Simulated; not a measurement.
The numbers below are computed, except where a source is named.
Pt3+, 75 electrons, occupied as [Xe] 4f14 5d6 6p1 (not the ground configuration). Code: a radial shooting solver on a logarithmic mesh with Libxc functionals. Model: scalar-relativistic Kohn-Sham, LDA (Slater exchange, Perdew-Wang correlation), spin-polarised, spherical densities, finite nucleus; open shells are filled with parallel spins first (spin-orbit coupling, left out, can overturn this in heavy ions); Fermi nuclear charge, rms radius 5.427 fm.

X-ray form factor f0, the Fourier transform of the density (f0(0) = 75):

| sin(theta)/lambda (1/angstrom) | f0 (electrons) |
|---|---|
| 0.05 | 74.240 |
| 0.1 | 72.150 |
| 0.15 | 69.167 |
| 0.2 | 65.734 |
| 0.25 | 62.161 |
| 0.3 | 58.632 |
| 0.4 | 52.067 |
| 0.5 | 46.390 |
| 0.6 | 41.579 |
| 0.8 | 33.867 |
| 1 | 27.876 |
| 1.25 | 22.307 |
| 1.5 | 18.593 |
| 2 | 14.523 |

Time and hardware: the run behind this needed 0.29 s on one thread (processor not recorded).
